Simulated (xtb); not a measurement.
xtb input (GFN1-xTB):

```bash
xtb mol.xyz --gfn 1 --sp --chrg 0 --uhf 0
```
mol.xyz:
```
3

Cd     0.00000000     0.00000000     0.00000000
I     -0.00000000    -0.00000000    -2.61217278
I      0.00000000     0.00000000     2.61217278
```

End of the output:

```
         :::::::::::::::::::::::::::::::::::::::::::::::::::::
         ::                     SUMMARY                     ::
         :::::::::::::::::::::::::::::::::::::::::::::::::::::
         :: total energy              -8.826769270823 Eh    ::
         :: gradient norm              0.009058009509 Eh/a0 ::
         :: HOMO-LUMO gap              4.370024869371 eV    ::
         ::.................................................::
         :: SCC energy                -8.846381010103 Eh    ::
         :: -> electrostatic           0.005241406896 Eh    ::
         :: repulsion energy           0.020934798931 Eh    ::
         :: dispersion energy         -0.001323059651 Eh    ::
         :: halogen bond corr.         0.000000000000 Eh    ::
         :: add. restraining           0.000000000000 Eh    ::
         :: total charge               0.000000000000 e     ::
         :::::::::::::::::::::::::::::::::::::::::::::::::::::

           -------------------------------------------------
          |                Property Printout                |
           -------------------------------------------------

    * Orbital Energies and Occupations

         #    Occupation            Energy/Eh            Energy/eV
      -------------------------------------------------------------
         1        2.0000           -0.8437829             -22.9605
         2        2.0000           -0.8435032             -22.9529
         3        2.0000           -0.5025306             -13.6746
         4        2.0000           -0.4029562             -10.9650
         5        2.0000           -0.4029562             -10.9650
         6        2.0000           -0.3975340             -10.8174
         7        2.0000           -0.3886276             -10.5751
         8        2.0000           -0.3886276             -10.5751 (HOMO)
         9                         -0.2280322              -6.2051 (LUMO)
        10                         -0.1088559              -2.9621
        11                         -0.1088559              -2.9621
        12                         -0.0410248              -1.1163
        13                         -0.0410248              -1.1163
        14                         -0.0407795              -1.1097
        15                         -0.0407795              -1.1097
        16                         -0.0395915              -1.0773
        17                         -0.0395915              -1.0773
        18                         -0.0367702              -1.0006
Note: The following floating-point exceptions are signalling: IEEE_DENORMAL
normal termination of xtb
        19                          0.0734424               1.9985
       ...                                ...                  ...
        22                          0.5264936              14.3266
      -------------------------------------------------------------
                  HL-Gap            0.1605955 Eh            4.3700 eV
             Fermi-level           -0.3083299 Eh           -8.3901 eV

  Mulliken/CM5 charges         n(s)   n(p)   n(d)
     1Cd    0.24771  0.31114   1.174  0.578  0.000
     2I    -0.12385 -0.15557   1.988  5.142 -0.005
     3I    -0.12385 -0.15557   1.988  5.142 -0.005

Wiberg/Mayer (AO) data.
largest (>0.10) Wiberg bond orders for each atom

 ---------------------------------------------------------------------------
     #   Z sym  total        # sym  WBO       # sym  WBO       # sym  WBO
 ---------------------------------------------------------------------------
     1  48 Cd   2.011 --     3 I    1.006     2 I    1.006
     2  53 I    1.297 --     1 Cd   1.006     3 I    0.292
     3  53 I    1.297 --     1 Cd   1.006     2 I    0.292
 ---------------------------------------------------------------------------

Topologies differ in total number of bonds
Writing topology from bond orders to xtbtopo.mol

 dipole moment from electron density (au)
     X       Y       Z
  -0.0000   0.0000  -0.0000  total (Debye):    0.000

           -------------------------------------------------
          | TOTAL ENERGY               -8.826769270823 Eh   |
          | GRADIENT NORM               0.009058009509 Eh/α |
          | HOMO-LUMO GAP               4.370024869371 eV   |
           -------------------------------------------------

------------------------------------------------------------------------
------------------------------------------------------------------------
 total:
 SCF:
```
